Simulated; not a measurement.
Someone proposes this structure and relaxes it. CH3Si (intended: SMILES C[Si]), bond C1-H3 stretched by 1.4 A.

```xyz
5

C     -0.0483     0.1475     0.2123
Si     1.8919     0.1561     0.2514
H     -0.9271    -1.2176    -1.6771
H     -0.4279     1.1618     0.0824
H     -0.4885    -0.2480     1.1311
```
Charge 0, spin multiplicity 2.

Question: What does the optimisation end at, by PBE-D3(BJ)/def2-TZVP, unrestricted?

Answer: After 15 energy evaluations the energy has fallen by 78.9 kcal/mol and the intended bonds are there. Against the start: Newly counted as bonds: C1–H3 (2.49 → 1.10 Å). The end point (Cs): minimum.

Final geometry:
```xyz
5

C     -0.1382    -0.0585    -0.0024
Si     1.7518     0.1028     0.1009
H     -0.5148    -0.6206    -0.8710
H     -0.4692     0.9935    -0.1427
H     -0.6295    -0.4174     0.9153
```

At the end point <S²> = 0.76. Bonds are judged by distance (1.2 times the sum of covalent radii, 1.32 for bridging hydrogen, 1.5 where pieces are held stiffly; atoms across a flat four-ring of two O, N, S or halogen bridges, and doubly bridged s-block atoms, are not joined).
